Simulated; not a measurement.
A set of 12 reactions (ligand exchange), with CCSD(T)/CBS values in kJ/mol:

```csv
reaction,ΔE
`S[SiH2]BCl` + H₂S → `S[SiH2]S` + `BCl`,-75.9
`CC(F)BF` + HBr → `FBBr` + `CCF`,-92.1
`CBBC` + `NCF` → `CBNCF` + `BC`,-146.8
`CC(C)[SiH](F)F` + H₂Se → `F[SiH](F)[SeH]` + `CCC`,-61.3
`CB(N)Cl` + `[SiH3]N[SiH3]` → `CB(Cl)N([SiH3])[SiH3]` + NH₃,14.7
`BOC(B)O` + `[SiH3]C[AsH2]` → `B[AsH]C[SiH3]` + `BOCO`,-55.2
`B[NH][AlH2]` + `CCN` → `CC[NH][AlH2]` + `BN`,-18.3
`BC1(B)C[SiH2]1` + `C[SiH](O)Br` → `BO[SiH](C)Br` + `BC1C[SiH2]1`,-89.2
`N[SiH2]O[Si](N)(Cl)Cl` + CH₃OH → `CO[SiH2]N` + `N[Si](O)(Cl)Cl`,22.3
`N[SiH2]C=O` + `O[SiH2][SiH3]` → `N[SiH2]O[SiH2][SiH3]` + `C=O`,-145.9
`B[N]1[CH2][AlH]1` + `OC[SiH2]Cl` → `BOC[SiH2]Cl` + `[CH2]1[NH][AlH]1`,-9.0
`[CH3][Al]([OH])[CH2]Cl` + `O[SiH3]` → `[CH3][Al]([OH])[O][SiH3]` + `CCl`,-166.2
```

Program: an electronic-structure code. Geometries: PBE0-D4/def2-TZVP. ΔE: electronic, gas phase. CCSD(T)/CBS adds triple-zeta CCSD(T) − MP2 to the extrapolated MP2 energy (def2 sets, frozen cores). This one scheme is used for every species. DFT in def2-TZVPP. B3LYP here is the variant with VWN-RPA as its local correlation; programs differ in this. For As, Br, Se outer-core shells are correlated without core-valence functions, which leaves a few kJ/mol of doubt a bond. Scalar relativity is left out up to krypton. One conformer a species, not always the lowest. Close contacts that the SMILES don't draw, and that count in the energies: B···O 1.72 Å in `BOC(B)O`; Cl···Al 2.60 Å in `[CH3][Al]([OH])[CH2]Cl`.

(1) Give the mean, mean absolute and largest difference (level minus CCSD(T)/CBS, kJ/mol) for: PBE-D4, PBE0-D4, B3LYP-D4, ωB97M-V, B2PLYP, PBE0, B3LYP, HF/def2-TZVPP, CCSD/def2-TZVPP, CCSD(T)/def2-TZVPP, HF/def2-QZVPP, MP2/def2-QZVPP, HF/CBS(def2), MP2/CBS(def2). (An estimate is asked.)

The largest T1 diagnostic in the set is 0.015, for `C=O` (customary mark 0.02).

CCSD(T)/CBS is a level of theory with its own doubt, and the functionals carry their triple-zeta basis error, so these figures describe this set and don't rank the functionals.

## Answers

(1) Computed: 
| level | mean | mean absolute | largest |
| --- | --- | --- | --- |
| PBE-D4 | 5.2 | 7.1 | 17.7 |
| PBE0-D4 | 3.3 | 3.9 | 8.5 |
| B3LYP-D4 | 0.7 | 3.5 | -7.7 |
| ωB97M-V | 1.9 | 3.3 | 11.8 |
| B2PLYP | -0.7 | 3.7 | 12.4 |
| PBE0 | 3.5 | 5.8 | 14.5 |
| B3LYP | 1.0 | 6.0 | 21.3 |
| HF/def2-TZVPP | -4.2 | 10.3 | 28.1 |
| CCSD/def2-TZVPP | -0.2 | 2.5 | -5.7 |
| CCSD(T)/def2-TZVPP | 0.1 | 1.5 | 4.5 |
| HF/def2-QZVPP | -4.5 | 10.7 | 28.0 |
| MP2/def2-QZVPP | -2.4 | 3.3 | -8.3 |
| HF/CBS(def2) | -4.6 | 10.8 | 28.0 |
| MP2/CBS(def2) | -2.3 | 3.4 | -9.2 |

Wall-clock times of runs on species here (2 to 15 atoms): PBE-D4/def2-TZVPP single point (48 runs), 0.2 to 11 s each on 2 to 4 threads, plus one NVIDIA H100 GPU for 4 of the runs; B97M-V/def2-TZVPP single point (37 runs), 0.55 to 23 s each on 2 to 4 threads, plus one NVIDIA H100 GPU for 2 of the runs; MP2/def2-QZVPP single point (33 runs), 4.1 to 47 s each on 2 to 4 threads, plus one NVIDIA H100 GPU for 4 of the runs; PBE0-D4/def2-TZVP vibrational analysis (37 runs), 2.9 s to 5.3 min each on 2 to 4 threads, plus one NVIDIA H100 GPU for 2 of the runs. They ran on various AMD EPYC, Arm Neoverse and Intel Xeon processors (where recorded). Some hosts and some GPUs were shared, so the times are rough. The program was a development build.
